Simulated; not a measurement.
Species: the gold ion Au2+. Configuration: [Xe] 4f14 5d9. All-electron calculation, Dirac Kohn-Sham, PBE, spin-unpolarised, spherical densities, finite nucleus; open shells fill j = l - 1/2 first; Fermi nuclear charge, rms radius 5.4371 fm. Program: a radial shooting solver on a logarithmic mesh with Libxc functionals.

Radial electron density D(r) = 4 pi r^2 rho(r):

r (bohr),D(r) (e/bohr)
0.0008604,8.493
0.001166,13.33
0.00158,20.53
0.002142,30.89
0.002903,45.02
0.003966,63.38
0.005375,83.46
0.007284,101.9
0.009872,113.2
0.01338,113.0
0.01813,104.6
0.02457,102.2
0.0333,118.9
0.04514,143.0
0.06117,141.5
0.08357,118.0
0.1133,124.0
0.1535,135.8
0.208,96.38
0.2819,76.13
0.3821,89.21
0.5178,61.06
0.7018,29.64
0.9512,20.96
1.289,13.47
1.747,5.785
2.387,1.624
3.235,0.2804
4.384,0.02202
5.941,0.0005440

D(r) has 4 maxima, at r = 0.0114, 0.0521, 0.144, 0.376 bohr, and minima at 0.0223, 0.0927, 0.267 bohr, inside which lie 2.02, 11.05, 30.08 electrons.

The calculation behind this took 0.16 s on one thread of Arm Neoverse V2. The host was shared, so the time is rough.
